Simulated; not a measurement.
Starting geometry of a relaxation: [tetrasilane]+, multiplicity 4.

```xyz
14

Si     2.0730    -0.8636     0.8487
Si     1.0931     1.1192     0.2503
Si    -0.6926     0.7893    -1.1972
Si    -2.4117    -0.5097    -0.2510
H      3.2907    -0.7148     1.7283
H      1.1630    -1.7308     1.6279
H      2.5109    -1.6501    -0.2531
H      2.1354     2.0343    -0.3036
H      0.6588     1.8422     1.4549
H     -0.2543     0.1788    -2.4034
H     -1.2732     2.0686    -1.6116
H     -2.8829     0.0512     1.0620
H     -3.5489    -0.7437    -1.0347
H     -1.8613    -1.8709     0.0825
```
Charge +1, spin multiplicity 4.

The numbers are results of r2SCAN/def2-TZVP, unrestricted, not measurements.

After 54 energy evaluations the energy has fallen by 84.5 kcal/mol and it ends as a complex of H7Si3 + H3Si (closest contact Si3···Si4 3.0 Å, total charge +1). Against the intended bonding: No longer counted as bonds: Si3–Si4 (2.35 → 2.97 Å). The end point (Cs): minimum.

Final geometry:
```xyz
14

Si     2.1048    -0.5582     1.1219
Si     1.8358     1.5410    -0.0376
Si    -0.4143     0.2462    -0.2888
Si    -3.0862    -0.9776    -0.7448
H      3.5133    -0.3284     1.5696
H      1.1630    -0.6314     2.2580
H      1.9991    -1.6802     0.1663
H      2.7108     1.6418    -1.2266
H      1.8687     2.6994     0.8825
H     -0.3744     0.1490    -1.7729
H     -1.2529     1.2493     0.4213
H     -3.5395    -1.1555     0.6501
H     -3.8322     0.0164    -1.5415
H     -2.6961    -2.2117    -1.4574
```

At this level the state lies 74.9 kcal/mol above the end found at multiplicity 2. At the end point <S²> = 3.77. Which piece holds the charge and spin is not read from the run. Bonds are judged by distance (1.2 times the sum of covalent radii, 1.32 for bridging hydrogen, 1.5 where pieces are held stiffly; atoms across a flat four-ring of two O, N, S or halogen bridges, and doubly bridged s-block atoms, are not joined).
